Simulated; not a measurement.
`C[SiH](C)I` → `C[Si]C` + HI at 700 K and 1 bar (silylene formation by 1,1-elimination).

Program: an electronic-structure code. Geometries: PBE0-D4/def2-TZVP. ΔE: electronic, gas phase. CBS: MP2 limit from def2 TZ/QZ plus the TZ coupled-cluster correction, frozen cores. def2 core potentials past Kr. For I outer-core shells are correlated without core-valence functions, which leaves a few kJ/mol of doubt a bond.

| species | CCSD(T)/CBS energy (Eh) | H − E (kJ/mol) | S (J/(mol·K)) |
| --- | --- | --- | --- |
| `C[SiH](C)I` | -666.90817 | 296.2 | 471.6 |
| `C[Si]C` | -368.74530 | 247.3 | 387.1 |
| HI | -298.03592 | 34.6 | 231.7 |

H − E and S are ideal-gas, rigid-rotor, harmonic terms from PBE0-D4/def2-TZVP, for one conformer and one mirror image of each species. 1 Eh = 2625.50 kJ/mol, R = 8.31446 J/(mol·K).

Question: By hand: ΔE, ΔH, ΔS and ΔG.

Answer: ΔE = (-368.74530) + (-298.03592) − (-666.90817) = 0.12695 Eh = 333.3 kJ/mol. Δ(H − E) = 247.3 + 34.6 − 296.2 = -14.3, so ΔH = 319.0 kJ/mol. ΔS = 387.1 + 231.7 − 471.6 = 147.2 J/(mol·K). ΔG = 319.0 − 700 × (147.2)/1000 = 216.0 kJ/mol.

Question: By hand: the equilibrium constant, and the temperature at which ΔG would vanish if ΔH and ΔS stayed fixed.

Answer: log₁₀ K = −ΔG/(RT ln 10) = -16.1. ΔG = 0 at ΔH/ΔS = 2167 K.

The number of gas molecules changes by +1, which sets the sign of ΔS. A doubt of 5 kJ/mol in ΔE shifts log₁₀ K by 0.4 here. Other conformers and mirror images would add mixing entropy, several J/(mol·K) or more a flexible species. These are equilibria of isolated gas molecules and say nothing of rates. Largest T1 diagnostic: 0.012 (customary marks: 0.02 for closed shells, 0.045 for open ones).

Wall times of runs on species here (2 to 11 atoms): PBE0-D4/def2-TZVP relaxation (3 runs), 2 to 21 s each; PBE0-D4/def2-TZVP vibrational analysis (3 runs), 3.6 s to 2.9 min each. They ran on 2 to 4 threads of Arm Neoverse V2 (where recorded). Some hosts were shared with other jobs. The program was a development build.
